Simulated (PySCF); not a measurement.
Screening by computed properties: pick the candidate that meets the target.

Species are written as SMILES; each is one conformer at its optimised geometry, gas phase, non-relativistic unless stated. Electronic properties by PySCF.

Dipoles, sizes and rotational constants follow the conformer. The torsions of the flexible species, by atom-mapped SMILES:
- `[CH3:1][C:2]([CH3:3])[C:4]([NH2:5])=[O:6]`: C1–C2–C4–N5 -1°, H–N5–C4–C2 173°, H–N5–C4–C2 21°
- `[CH2:1][CH2:2][SiH2:3][SiH2:4][SiH2:5][SiH3:6]`: C1–C2–Si3–Si4 -62°, C2–Si3–Si4–Si5 -9°, Si3–Si4–Si5–Si6 -171°
- `[CH3:1][O:2]/[C:3]=[C:4](/[CH3:5])[C:6]([F:7])=[C:8]([F:9])[F:10]`: C1–O2–C3–C4 25°, C3–C4–C6–F7 -7°
- `[H]/[C:1]=[CH:2]\[O:3]/[CH:4]=[C:5](/[F:6])[CH2:7][CH:8]([F:9])[F:10]`: C1–C2–O3–C4 -5°, C2–O3–C4–C5 168°, C4–C5–C7–C8 -109°, C5–C7–C8–F9 67°

(1) Wanted: smallest rotational constant between 1 GHz and 1.6 GHz (GFN2-xTB) and isotropic g value above 2.0023 (unrestricted B3LYP/pcH-1, mean-field spin–orbit), at GFN2-xTB geometries. Which candidate meets both?
A. `CO/[C]=C(/C)C(F)=C(F)F` [radical]
B. `[H]/[C]=C\O/C=C(/F)CC(F)F` [radical]
C. `C#CC1=C(F)CC[CH]1` [radical]
D. `C[C](C)C(N)=O` [radical]
E. `[CH2]C[SiH2][SiH2][SiH2][SiH3]` [radical]

Results:

(1) C. Computed values:
| species | smallest rotational constant | isotropic g value |
| --- | --- | --- |
| [CH2]C[SiH2][SiH2][SiH2][SiH3] [radical] | 0.507 GHz | 2.00253 |
| [H]/[C]=C\O/C=C(/F)CC(F)F [radical] | 0.584 GHz | 2.00221 |
| CO/[C]=C(/C)C(F)=C(F)F [radical] | 0.645 GHz | 2.00240 |
| C#CC1=C(F)CC[CH]1 [radical] | 1.198 GHz | 2.00326 |
| C[C](C)C(N)=O [radical] | 2.060 GHz | 2.00350 |

Cost: 5 timed runs behind this (inputs of 14 to 19 atoms) took 38 s to 3.4 min of wall time each (median 1.9 min), on one thread of various Arm Neoverse and Intel Xeon processors. The hosts were shared with other jobs, which can slow a run.
